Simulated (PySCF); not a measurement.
**Spin-rotation constants: SMILES C=C(C=C=O)CC#N, C6H5NO**

Molfile (atoms numbered from 1):
```
C6H5NO
     RDKit          3D

 13 12  0  0  0  0  0  0  0  0999 V2000
    0.4500   -1.7274    0.6767 C   0  0  0  0  0  0  0  0  0  0  0  0
    0.2854   -0.5219    0.1397 C   0  0  0  0  0  0  0  0  0  0  0  0
    1.1539    0.6011    0.4567 C   0  0  0  0  0  0  0  0  0  0  0  0
    1.0194    1.8039   -0.0233 C   0  0  0  0  0  0  0  0  0  0  0  0
    0.9319    2.8747   -0.4598 O   0  0  0  0  0  0  0  0  0  0  0  0
   -0.8309   -0.2352   -0.8401 C   0  0  0  0  0  0  0  0  0  0  0  0
   -1.7400    0.7358   -0.2808 C   0  0  0  0  0  0  0  0  0  0  0  0
   -2.4536    1.4980    0.1831 N   0  0  0  0  0  0  0  0  0  0  0  0
    1.2422   -1.9347    1.3742 H   0  0  0  0  0  0  0  0  0  0  0  0
   -0.2030   -2.5468    0.4336 H   0  0  0  0  0  0  0  0  0  0  0  0
    1.9555    0.4327    1.1588 H   0  0  0  0  0  0  0  0  0  0  0  0
   -1.3891   -1.1481   -1.0622 H   0  0  0  0  0  0  0  0  0  0  0  0
   -0.4260    0.1683   -1.7743 H   0  0  0  0  0  0  0  0  0  0  0  0
  1  2  2  0
  2  3  1  0
  3  4  2  0
  4  5  2  0
  2  6  1  0
  6  7  1  0
  7  8  3  0
  1  9  1  0
  1 10  1  0
  3 11  1  0
  6 12  1  0
  6 13  1  0
M  END
```

Theory: PySCF, GIAO B97-2/pcSseg-1 magnetisability, rotational g tensor and spin-rotation constants, non-relativistic, gas phase. Geometry: GFN2-xTB.

Task: Give the nuclear spin-rotation constants along the inertial axes (H = +C I·J) beside the isotropic shieldings.

Result: Rotational constants 2.4721, 2.0439, 1.2430 GHz. A star marks the isotopologue with that one atom substituted, in its own axes.
| atom | isotope | Caa (kHz) | Cbb (kHz) | Ccc (kHz) | mean (kHz) | σ (ppm) |
| --- | --- | --- | --- | --- | --- | --- |
| N8 | 14N | 0.419 | 0.292 | 0.201 | 0.304 | -32.3 |
| H9 | 1H | -0.236 | 0.045 | -0.080 | -0.090 | 26.7 |
| H10 | 1H | 0.017 | -0.098 | -0.128 | -0.070 | 27.1 |
| H11 | 1H | -0.254 | 0.017 | -0.089 | -0.109 | 27.6 |
| H12 | 1H | -0.007 | -0.163 | -0.127 | -0.099 | 28.8 |
| H13 | 1H | -0.191 | -0.214 | -0.008 | -0.138 | 29.0 |
| C1 | 13C* | 0.701 | 0.703 | 0.274 | 0.559 | 74.5 |
| C2 | 13C* | 0.833 | 0.798 | 0.282 | 0.637 | 52.6 |
| C3 | 13C* | 0.371 | 0.386 | 0.193 | 0.317 | 153.3 |
| C4 | 13C* | 0.764 | 0.941 | 0.606 | 0.770 | -15.6 |
| O5 | 17O* | -0.978 | -0.618 | -0.544 | -0.714 | -69.4 |
| C6 | 13C* | 0.394 | 0.292 | 0.195 | 0.294 | 160.3 |
| C7 | 13C* | 0.784 | 0.555 | 0.366 | 0.569 | 67.9 |

For the geometry as given, no vibrational averaging.

Task: How do the rotational constants and the g tensor change when H9, H10, H11, H12, H13 are replaced by deuterium?

Result: Constants 2.2970, 1.8510, 1.1578 GHz; g -0.0274, -0.0207, -0.0129, against -0.0303, -0.0209, -0.0141 before.

The PySCF run behind this (13 atoms in its input) took 19 s on one thread of Arm Neoverse V1, with a peak memory of 0.78 GiB. The host was shared with other jobs, which can slow a run.
